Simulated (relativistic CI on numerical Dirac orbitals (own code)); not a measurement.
# Inner-shell lines of Lr LXXXII

Calculated at this level of theory: Dirac-Coulomb-Breit CI, orbitals from a KLI potential per configuration, model QED (radiative potential, 1s self-energy scaled to tabulated hydrogen-like ionisation energies), valence Slater integrals scaled by 0.85 (own radial code, finite nucleus).

Configurations in the expansion (outside the closed core 1s2 2s2 3s2 3p6): 2p6.3d4, 2p5.3d5, 2p5.3d4.4s. Levels of other configurations are missing.

The table holds the strongest lines. The upper levels have an inner-shell vacancy. Auger decay, open to those above the ionisation limit, is not computed, and radiative decays to configurations outside the model are missing too. Absolute energies can be off by a few tenths of a per cent, and at this charge the scaling can make term splittings too narrow, so close lines can change order. LS names give the leading component, which can be well under half, for lower levels too. Brackets number the levels in order of energy.

```tsv
E (eV)	Upper	Lower	A (s⁻¹)	gA (s⁻¹)
18042.5	2p5.3d5 3H°_6 [146]	2p6.3d4 3H_6 [22]	4.22e+15	5.49e+16
18045.5	2p5.3d5 3H°_6 [103]	2p6.3d4 1I_6 [11]	3.62e+15	4.70e+16
18047.1	2p5.3d5 3G°_5 [150]	2p6.3d4 3G_5 [23]	3.58e+15	3.93e+16
18050.2	2p5.3d5 3G°_5 [106]	2p6.3d4 3H_5 [10]	6.44e+15	7.08e+16
18050.3	2p5.3d5 1G°_4 [163]	2p6.3d4 1G_4 [28]	5.42e+15	4.87e+16
18051.1	2p5.3d5 3F°_3 [69]	2p6.3d4 3F_3 [5]	6.29e+15	4.40e+16
18052.4	2p5.3d5 3F°_4 [130]	2p6.3d4 3F_4 [17]	5.50e+15	4.95e+16
18052.9	2p5.3d5 3F°_3 [64]	2p6.3d4 1G_4 [3]	6.80e+15	4.76e+16
18053.7	2p5.3d5 3H°_6 [111]	2p6.3d4 1I_6 [11]	4.60e+15	5.98e+16
18056.5	2p5.3d5 1G°_4 [65]	2p6.3d4 1G_4 [3]	7.68e+15	6.92e+16
18056.7	2p5.3d5 3D°_2 [71]	2p6.3d4 3F_3 [5]	7.82e+15	3.91e+16
18060.1	2p5.3d5 1F°_3 [165]	2p6.3d4 1G_4 [28]	5.52e+15	3.86e+16
18063.9	2p5.3d5 3F°_3 [124]	2p6.3d4 3G_4 [14]	5.74e+15	4.02e+16
18063.9	2p5.3d5 3G°_4 [117]	2p6.3d4 3H_5 [10]	7.21e+15	6.49e+16
18066.1	2p5.3d5 3F°_2 [118]	2p6.3d4 5D_3 [9]	8.13e+15	4.06e+16
18066.2	2p5.3d5 1H°_5 [119]	2p6.3d4 1I_6 [11]	6.81e+15	7.50e+16
18066.9	2p5.3d5 3D°_3 [133]	2p6.3d4 3F_4 [17]	8.49e+15	5.94e+16
18071.2	2p5.3d5 3F°_4 [158]	2p6.3d4 3G_5 [23]	7.91e+15	7.12e+16
18071.5	2p5.3d5 3D°_3 [173]	2p6.3d4 3F_4 [32]	9.31e+15	6.52e+16
18074.7	2p5.3d5 3G°_5 [159]	2p6.3d4 3H_6 [22]	9.30e+15	1.02e+17
18077.8	2p5.3d5 3D°_3 [157]	2p6.3d4 5D_4 [20]	6.82e+15	4.78e+16
24487.4	2p5.3d5 3F°_4 [423]	2p6.3d4 3F_4 [17]	4.52e+15	4.07e+16
24497.9	2p5.3d5 3H°_6 [413]	2p6.3d4 1I_6 [11]	3.85e+15	5.00e+16
24500.5	2p5.3d5 3D°_3 [410]	2p6.3d4 1G_4 [3]	6.37e+15	4.46e+16
24505.7	2p5.3d5 3G°_4 [419]	2p6.3d4 3G_4 [14]	4.12e+15	3.71e+16
24518.0	2p5.3d5 3H°_6 [444]	2p6.3d4 3G_5 [23]	3.00e+15	3.90e+16
24518.5	2p5.3d5 3G°_5 [443]	2p6.3d4 3H_6 [22]	4.11e+15	4.52e+16
24519.7	2p5.3d5 3H°_6 [444]	2p6.3d4 3H_6 [22]	6.84e+15	8.89e+16
24520.3	2p5.3d5 3G°_5 [421]	2p6.3d4 1I_6 [11]	7.09e+15	7.80e+16
24522.1	2p5.3d5 3F°_4 [445]	2p6.3d4 3G_5 [23]	4.89e+15	4.40e+16
24522.6	2p5.3d5 3F°_4 [458]	2p6.3d4 1G_4 [28]	5.73e+15	5.16e+16
24523.5	2p5.3d5 1F°_3 [452]	2p6.3d4 3D_3 [26]	5.80e+15	4.06e+16
24529.6	2p5.3d5 3G°_5 [472]	2p6.3d4 3F_4 [32]	5.77e+15	6.35e+16
24534.6	2p5.3d5 3D°_3 [477]	2p6.3d4 3P_2 [33]	5.62e+15	3.94e+16
24537.5	2p5.3d5 3F°_4 [474]	2p6.3d4 3F_4 [32]	5.29e+15	4.76e+16
```

Run time: the calculation behind this took 1.1 s of wall time on one thread (processor not recorded).
